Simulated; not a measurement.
The gradient vanishes at this geometry of Al2(mu-F)2H4 (point group D2h).

```xyz
8

Al     1.4047     0.0274    -0.0179
Al    -1.4047    -0.0274     0.0178
F     -0.0234     1.1800    -0.0351
H      2.1121     0.0824     1.3769
H      2.0791    -0.0007    -1.4297
F      0.0234    -1.1800     0.0342
H     -2.0781     0.0007     1.4301
H     -2.1131    -0.0824    -1.3764
```
Charge 0, spin multiplicity 1.

**Question.** Is this stationary point a minimum or a saddle point for frozen-core MP2/def2-TZVP, restricted as run? Give the evidence from the Hessian.

**Answer.** Minimum. Harmonic wavenumbers (cm⁻¹): 124, 367, 396, 422, 453, 471, 499, 554, 575, 588, 687, 748, 770, 808, 2029, 2038, 2041, 2046.
